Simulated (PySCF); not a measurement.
Identify the unknown among the candidates.

All candidates are C4H9F3Si2.

| technique | computed result |
| --- | --- |
| Dipole | 3.03 D [B3LYP/def2-SVPD] |
| 13C NMR | chemical shifts (computed TMS as zero) by class: 135.2 (1 C), 27.0 (1 C), 12.2 (1 C), 12.1 (1 C) ppm [GIAO B97-2/pcSseg-1] |
| NMR, other nuclei | isotropic shieldings of nuclei other than C and H, by class: 248 (3 F), 383 (1 Si), 420 (1 Si) ppm [GIAO B97-2/pcSseg-1] |
| UV, first state | lowest singlet excitation: 6.18 eV (201 nm, f = 0.018) [TDDFT B3LYP/def2-SVPD] |
| Rotational structure | rotational constants A, B, C: 1.938, 0.771, 0.673 GHz [PBE0-D3(BJ)/def2-SVP] |
| Valence photoelectron | vertical ionisation energy: 9.66 eV [ΔSCF B3LYP/def2-SVPD] |
| UV, strongest line | among the 10 lowest singlet transitions: S3 at 7.16 eV (173 nm, f = 0.171) [TDDFT B3LYP/def2-SVPD] |
| XPS | Si2p3/2 106.4, Si2p3/2 106.6, C1s 290.3, C1s 290.3, C1s 290.9, C1s 297.1, F1s 693.5 (×3), Si1s 1846.1, Si1s 1846.2 eV [ΔSCF SCAN, pcX-2 on the ionised atom, pcseg-1 elsewhere, spin-free X2C, 2p3/2 from a spin–orbit splitting computed afterwards within the 2p shell] |
| Polarisability | 104.2 au [B3LYP/def2-SVPD] |

The electronic properties come from PySCF, for the isolated species, density fitting. Levels stand in brackets. One conformer (not necessarily the lowest) at the PBE0-D3(BJ)/def2-SVP geometry, without solvent, vibrations or thermal averaging. NMR classes are plain means over equivalent atoms (diastereotopic ones count apart unless rotation or inversion swaps them), as if these changed places fast.

Question: Which candidate is it?
A. `FC(F)(F)[Si@H]1CCC[SiH2]1`
B. `C=C[SiH2]C[SiH2]C(F)(F)F`
C. `FC(F)(F)[C@@H]1CC[SiH2][SiH2]1`

Answer: A. It is `FC(F)(F)[Si@H]1CCC[SiH2]1`. Numbering: `[F:1][C:2]([F:3])([F:4])[Si@H:5]1[CH2:6][CH2:7][CH2:8][SiH2:9]1`. Its formula, C4H9F3Si2, gives 1 degree of unsaturation: 1 ring and 0 π bonds in the structure found. 4 carbons fall into 4 classes; from least to most shielded: CF3 carbon [C2] (135.2 ppm), ring CH2 carbon [C7] (27.0 ppm), ring sp3 carbon bound to silicon [C6] (12.2 ppm), ring sp3 carbon bound to silicon [C8] (12.1 ppm). The other shieldings belong to: 248 ppm, fluorine of a CF3 group [F1/F3/F4]; 383 ppm, SiH silicon [Si5]; 420 ppm, SiH2 silicon [Si9]. The core levels belong to: Si2p3/2 106.4 eV, SiH2 silicon [Si9]; Si2p3/2 106.6 eV, SiH silicon [Si5]; C1s 290.3 eV, sp3 carbon bound to silicon [C8]; C1s 290.3 eV, sp3 carbon bound to silicon [C6]; C1s 290.9 eV, ring CH2 carbon [C7]; C1s 297.1 eV, CF3 carbon [C2]; F1s 693.5 eV, fluorine of a CF3 group [F1/F3/F4]; Si1s 1846.1 eV, SiH2 silicon [Si9]; Si1s 1846.2 eV, SiH silicon [Si5]. One atom of each topological class was ionised and stands for its class. S1 is mainly HOMO→LUMO (weight 0.94); the largest Löwdin shares of the orbital it empties are 0.27 on the SiH2 silicon, 0.26 on the SiH silicon, 0.12 on an sp3 carbon bound to silicon and 0.11 on an sp3 carbon bound to silicon, of the orbital it fills 0.23 on the SiH silicon, 0.22 on the SiH2 silicon, 0.07 on an sp3 carbon bound to silicon and 0.07 on the ring CH2 carbon. The optimised geometry has point group C1 and is an asymmetric top.

The others, at the same levels:
- `FC(F)(F)[C@@H]1CC[SiH2][SiH2]1` fails: its computed 13C shifts are 132.2 (1 C), 36.1 (1 C), 27.6 (1 C), 10.9 (1 C) ppm, core binding energies are Si2p3/2 106.4, Si2p3/2 106.5, C1s 290.4, C1s 290.9, C1s 291.1, C1s 297.9, F1s 693.6 (×3), Si1s 1846.1, Si1s 1846.2 eV and lowest singlet excitation is 6.41 eV (193 nm, f = 0.037) (against 6.18 eV).
- `C=C[SiH2]C[SiH2]C(F)(F)F` fails: its computed 13C shifts are 142.0 (1 C), 138.6 (1 C), 133.6 (1 C), -11.7 (1 C) ppm, core binding energies are Si2p3/2 106.6, Si2p3/2 107.2, C1s 290.2, C1s 290.2, C1s 290.6, C1s 297.2, F1s 693.5 (×3), Si1s 1846.4, Si1s 1846.9 eV and lowest singlet excitation is 6.49 eV (191 nm, f = 0.023) (against 6.18 eV).

Each candidate is one conformer, not necessarily the lowest. Dipoles, sizes and rotational constants follow the conformer. The torsions of the flexible species, by atom-mapped SMILES:
- `[CH2:1]=[CH:2][SiH2:3][CH2:4][SiH2:5][C:6]([F:7])([F:8])[F:9]`: C1–C2–Si3–C4 -117°, C2–Si3–C4–Si5 -166°, Si3–C4–Si5–C6 -54°, C4–Si5–C6–F7 62°

The conformers of `FC(F)(F)[Si@H]1CCC[SiH2]1` and `FC(F)(F)[C@@H]1CC[SiH2][SiH2]1` aren't listed.

Run times: 10 timed runs behind this (inputs of 18 atoms) took 39 s to 11 min of wall time each (median 5.2 min), on one thread of Arm Neoverse V1 or Intel Xeon at 2.5 GHz. For example: B97-2/pcSseg-1 NMR shielding (3 runs), 39 to 85 s each; PBE0-D3(BJ)/def2-SVP geometry optimisation, 8 min; TDDFT B3LYP/def2-SVPD (3 runs), 5 to 11 min each. Each time covers all that its run computed. The hosts were shared with other jobs.
